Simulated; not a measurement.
Results of a calculation; reference values are marked as such.
Kinetic energies: the exact non-interacting value of the Kohn-Sham orbitals and orbital-free approximations, in hartree. Species: Ag [Kr] 4d10 5s1; Rb4+ [Ar] 3d10 4s2 4p3. Code: a radial shooting solver on a logarithmic mesh with Libxc functionals. Model: non-relativistic Kohn-Sham, PBE, spin-polarised, spherical densities, point nucleus. Every spin shell is full or empty, so the densities are truly spherical. Functionals are evaluated on that one density, not self-consistently.

| functional | Ag | Rb4+ |
|---|---|---|
| exact | 5197.38 | 2933.74 |
| Thomas-Fermi | 4917.5 | 2762.7 |
| von Weizsacker | 2204.0 | 1351.0 |
| TF + vW | 7121.5 | 4113.8 |
| TF + vW/9 | 5162.4 | 2912.9 |
| APBEK | 5204.3 | 2937.2 |
| revAPBEK | 5213.9 | 2943.5 |
| Perdew 92 | 5162.8 | 2913.1 |
| Thakkar | 5169.2 | 2919.6 |
| Pearson | 5149.0 | 2902.8 |
| PG1 | 6000.6 | 3435.4 |
| Ernzerhof | 5177.3 | 2922.9 |

Timing: of two timed runs behind this, the shorter needed 0.26 s of wall time and the longer 0.33 s, on one thread (processor not recorded).
